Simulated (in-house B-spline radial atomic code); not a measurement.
# Binding energies in Es25+

NIST's tabulated ground configuration is [Xe] 4f14 5d6; each binding energy is the energy of the ion with one electron taken from that subshell, relaxed, less that of the parent. Level of theory: Dirac-Hartree-Fock, average of configuration, Fermi nucleus of rms radius 5.85048 fm; calculated with an all-electron radial atomic-structure program (B-spline basis). Energies include first-order Breit, QED and recoil terms.

```csv
subshell,X-ray name,binding energy (eV),-ε (eV),relaxation (eV)
1s,K,139059,140114.5,99.5
2s,L1,27458,27651.4,54.6
2p3/2,L3,21048.8,21177.1,53.3
3s,M1,7649.5,7706.4,26.6
3p1/2,M2,7228.2,7286.4,28.4
3p3/2,M3,5929.1,5968.7,24.3
4s,N1,2532.7,2549.1,8.4
4p1/2,N2,2337.7,2353.9,8.7
4p3/2,N3,1980.4,1990.8,6.8
4f5/2,N6,1205.5,1213.5,7.8
4f7/2,N7,1188.2,1195.6,7.6
5s,O1,1040.2,1043.9,1.3
5p1/2,O2,953.5,956.9,1.3
5p3/2,O3,851,853.0,1.0
5d,"O4,5",712.1,713.3,0.8
```

Relaxation = -ε minus the binding energy without Breit, QED and recoil terms.

Emission lines follow as differences of binding energies, with λ = 12398.42 eV·Å / E:

```json
{"line": "K-L3", "holes": "1s → 2p3/2", "energy (eV)": "118009.8", "wavelength (Å)": "0.10506"}
{"line": "K-M3", "holes": "1s → 3p3/2", "energy (eV)": "133129.5", "wavelength (Å)": "0.093131"}
{"line": "L1-M3", "holes": "2s → 3p3/2", "energy (eV)": "21528.9", "wavelength (Å)": "0.5759"}
{"line": "L3-M1", "holes": "2p3/2 → 3s", "energy (eV)": "13399.3", "wavelength (Å)": "0.9253"}
```

(1) What screening constant σ does Moseley's law, E = (3/4)·13.6057 eV·(Z - σ)², need for K-L3?

Moseley's non-relativistic formula needs a falling, then negative, screening constant for heavy elements, because relativity binds the 1s electron more strongly than the formula allows.

(2) What does it cost to remove both a 2p3/2 and a 4p1/2 electron?

(3) What does it cost to remove two 1s electrons?

## Answers

(1) σ = -8.54.

(2) 23476 eV, which is 89.47 eV more than the two single binding energies together.

(3) 280490 eV, which is 2368 eV more than the two single binding energies together.

Cost: 25 timed runs behind this needed 0.83 to 1.1 s of wall time each (median 0.86 s), on one thread (processor not recorded).
